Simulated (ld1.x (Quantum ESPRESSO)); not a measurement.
**Before and after: TM potential for Fr**

```json
{"Element": "francium", "Generator": "ld1.x (Quantum ESPRESSO) 7.5", "Type": "norm-conserving Troullier–Martins (Kleinman–Bylander form)", "Functional": "PBE", "Relativity": "scalar-relativistic", "Frozen core": "[Xe] 4f14 5d10 6s2", "Valence charge": "7", "Reference configuration": "6p6 6d0 7s0 7p0 (charge +1)", "Partial waves": "6p (bound): rc 3.40 bohr; 6d (bound, empty): rc 4.20 bohr; 7s (bound, empty): rc 3.75 bohr", "Local potential": "the s channel", "Core correction": "a·sin(br)/r model core, default radius (core density twice the valence density)"}
```

Change: fully relativistic.

Cutoffs: the cutoffs (Ry, on a coarse ladder) from which the occupation-weighted sum of valence levels, in a spherical-Bessel basis at the reference potential, stays within 10 and 1 mRy of its value at 400 Ry; they do not see the model core or the augmentation charge, which bear on the density cutoff. Errors are all-electron minus pseudo energies relative to the spin-unpolarised reference configuration.

Task: How do hardness, ghosts and transferability respond?

Result: Both files are very soft, the changed one slightly harder (loose and tight cutoff 6 and 12 Ry → 8 and 12 Ry on this coarse ladder); of the 6 tests that both files solve, the error grows in 0 and shrinks in 2 by more than 15 % and 0.3 meV (median size 3.2 → 2.2 meV); neither file shows a bound ghost.

```csv
quantity,base,changed
"cutoff, loose",6 Ry,8 Ry
"cutoff, tight",12 Ry,12 Ry
bound ghosts,none,none
"error for 6p6 6d0 7s1 7p0, meV [ΔE -4.04 eV]",+0.6,+0.4
"error for 6p6 6d0 7s0.5 7p0, meV [ΔE -2.50 eV]",-0.2,-0.3
"error for 6p6 6d0 7s0 7p1, meV [ΔE -2.43 → -2.45 eV]",-82,-94
"error for 6p5 6d0 7s1 7p0, meV [ΔE 12.24 → 12.57 eV]",-198,-192
"error for 6p6 6d0.5 7s0.5 7p0, meV [ΔE -3.07 eV]",-1.8,-1.2
"error for 6p6 6d1 7s0 7p0, meV [ΔE -2.11 eV]",-4.6,-3.2
s: phases at 4.55 bohr within 0.05 rad from the reference energy up to (Ry; the scan ends near 5),0.5,0.5
```

Time and hardware: of two timed runs behind this, the shorter needed 1.8 s of wall time and the longer 2.4 s, on one thread (processor not recorded).
